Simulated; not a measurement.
Isolated molecules relaxed with PBE0-D4/def2-TZVP; ΔE leaves out vibrations. CCSD(T)/CBS adds triple-zeta CCSD(T) − MP2 to the extrapolated MP2 energy (def2 sets, frozen cores). DFT in def2-TZVPP. Elements past krypton have def2 core potentials. For Sb outer-core shells are correlated without core-valence functions, which leaves a few kJ/mol of doubt a bond. One conformer a species, not always the lowest.

Reaction (substitution at a C–C bond): `CC[CH2][SbH2]` + `OC(O)F` → `CCOC(O)F` + `[CH3][SbH2]`

```
             level  ΔE (kcal/mol)
         r2SCAN-D4            6.2
           ωB97M-V            6.3
            B2PLYP            6.3
              PBE0            6.9
    MP2/def2-TZVPP            9.2
SCS-MP2/def2-TZVPP            8.0
CCSD(T)/def2-TZVPP            7.5
    MP2/def2-QZVPP            9.6
```

(1) What does CCSD(T)/CBS give? (An estimate is asked.)

Largest T1 diagnostic among the species: 0.013.

Results:

(1) Computed: +8.1 kcal/mol. The listed levels differ from it by -1.9, -1.8, -1.8, -1.2, 1.1, -0.1, -0.6, 1.5 kcal/mol.

In def2-TZVPP, CCSD(T) changes the Hartree–Fock value by +2.9 kcal/mol (the triples alone add +0.1 kcal/mol) and MP2 changes it by +4.6 kcal/mol.

CCSD(T)/CBS has its own doubt, a few kJ/mol and more with outer-core shells, so smaller differences from it don't rank the levels.

Wall-clock times of runs on species here (7 to 13 atoms): PBE0-D4/def2-TZVPP single point (4 runs), 1.4 to 4 s each on 2 to 4 threads, plus one NVIDIA H100 GPU for one of the runs; PBE0-D4/def2-TZVP vibrational analysis (2 runs), 37 to 60 s each on 2 threads. They ran on various AMD EPYC, Arm Neoverse and Intel Xeon processors (where recorded). Some hosts and some GPUs were shared, and the program was a development build.
